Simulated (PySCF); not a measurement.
Positional isomers: pyridine boryl. Gas-phase values, no solvent. One relaxed conformer stands for each flexible species; it need not be the lowest. Strings in code marks are SMILES.

Method: PySCF 2.14.0 with B3LYP-D3(BJ)/def2-TZVP // B3LYP-D3(BJ)/def2-SVP. All candidates: neutral, multiplicity 1. B3LYP has the VWN-RPA correlation part, as in Gaussian. Excitations are Tamm–Dancoff values on a coarser integration grid. The basis has no diffuse functions, so Rydberg states are missing or too high.

```json
{
 "LUMO": "-2.51 eV",
 "HOMO": "-7.33 eV",
 "T1 excitation (TDA)": "3.54 eV"
}
```

Q: Name which member has these values.
(A) `Bc1ccccn1`
(B) `Bc1ccncc1`
(C) `Bc1cccnc1`

A: C, `Bc1cccnc1`. The others give `Bc1ccncc1`: -2.75 eV, -7.37 eV, 3.10 eV; `Bc1ccccn1`: -2.50 eV, -7.12 eV, 2.99 eV
